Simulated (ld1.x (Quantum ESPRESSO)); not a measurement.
## PBE ultrasoft dataset for C, non-relativistic all-electron reference.

| Quantity | Value |
| --- | --- |
| Element | carbon |
| Generator | ld1.x (Quantum ESPRESSO) 7.5 |
| Type | ultrasoft |
| Functional | PBE |
| Relativity | non-relativistic |
| Frozen core | [He] |
| Valence charge | 4 |
| Reference configuration | 2s2 2p1 (charge +1) |
| Partial waves | 2s (bound): rcut 0.80, rcutus 1.15 bohr; 2s channel at -0.75 Ry: rcut 0.80, rcutus 1.15 bohr; 2p (bound): rcut 2.75, rcutus 2.90 bohr; 2p channel at 0.75 Ry: rcut 2.75, rcutus 2.90 bohr; 3d channel at -0.05 Ry: rcut 2.35, rcutus 2.95 bohr; 3d channel at 2.25 Ry: rcut 2.35, rcutus 2.95 bohr |
| Local potential | all-electron potential smoothed inside 2.05 bohr (lloc = -1) |
| Core correction | none |
| Augmentation charge | built from norm-conserving waves at rcut, not smoothed further |

Q: Is the overlap operator S = 1 + Σ q|β⟩⟨β| positive definite (Bessel basis up to 400 Ry)?

A: No: its lowest eigenvalue is -0.652, in the d channel, so the generalised eigenproblem breaks down once the basis is large enough.

Q: Tests: 2s2 2p2; 2s2 2p0; 2s1 2p0; 2s2 2p2.3; 2s0 2p4; 2s1 2p2; 2s2 2p1.5. Which has the largest error in its energy relative to the reference configuration, and how large is it?

A: 2s1 2p0, with +868 meV (all-electron minus pseudo) on +72.33 eV.

The ghost test of this file was not conclusive. Its overlap operator is not positive definite in a basis up to 400 Ry (lowest eigenvalue p -0.20, d -0.65), so the file is unfit for use: the generalised eigenproblem breaks down once the basis is large enough, and its test numbers describe a broken file.

The run behind this took 0.99 s (wall time) on one thread (processor not recorded).
